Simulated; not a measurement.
Which is lower?

Two relaxed structures of C2H5BSi, closed shell (PBE0-D4/def2-TZVP; forces vanish, vibrations not checked).

A:

B1  (1.266, 0.474, 0.312)
Si2  (0.217, 1.829, -0.913)
C3  (-0.081, 0.251, -0.182)
C4  (-1.105, -0.814, -0.063)
H5  (1.719, 1.613, -0.096)
H6  (2.113, -0.040, 0.971)
H7  (-1.931, -0.698, -0.767)
H8  (-0.666, -1.805, -0.208)
H9  (-1.531, -0.811, 0.946)
(Å)

B:

| atom | x (Å) | y (Å) | z (Å) |
| --- | --- | --- | --- |
| B1 | 1.9244 | 0.4957 | 0.4306 |
| Si2 | 0.2121 | -0.2155 | 0.1163 |
| C3 | 0.8513 | 1.3743 | -0.1101 |
| C4 | -1.4497 | -1.0191 | -0.1573 |
| H5 | 0.7699 | 2.4139 | -0.4040 |
| H6 | 3.0592 | 0.4397 | 0.7749 |
| H7 | -1.7361 | -0.9001 | -1.2051 |
| H8 | -1.4356 | -2.0789 | 0.0964 |
| H9 | -2.1956 | -0.5099 | 0.4582 |

Program: an electronic-structure code. Basis: def2-TZVPP. Cores are frozen in the correlated methods. B3LYP uses VWN-RPA correlation.

(1) Which structure is lower at CCSD(T), and by how much? (An estimate is asked for; the value comes from the calculation.)

T1 diagnostic: at most 0.014.

## Answers

(1) The calculation gives: A, by 51.0 kJ/mol (electronic energy, against the other). By their contacts, A is C₂H₅BSi ([CH3][C]1[BH]2[H][Si]21) and B is C₂H₅BSi ([CH3][Si]1[BH][CH]1).

All methods give the same order:

| method | E(B) − E(A) (kJ/mol) |
| --- | --- |
| PBE-D4 | 52.2 |
| r2SCAN-D4 | 42.7 |
| PBE0-D4 | 51.9 |
| B3LYP-D4 | 55.0 |
| wB97M-V | 58.7 |
| HF | 50.1 |
| MP2 | 48.3 |
| CCSD | 52.3 |
| CCSD(T) | 51.0 |

Labels in which every atom is bracketed show which atoms are joined, not bond orders.

For scale, one of the runs: CCSD(T)/def2-TZVPP, 205 basis functions, launched by `dft run in.yaml --threads 2 --pin off --events-out ev --progress --plain --max-ram 4352MiB`. The run took 45 s on 2 CPU threads of an Arm Neoverse V2 (shared host), with 2.6 GiB of host memory at its peak.
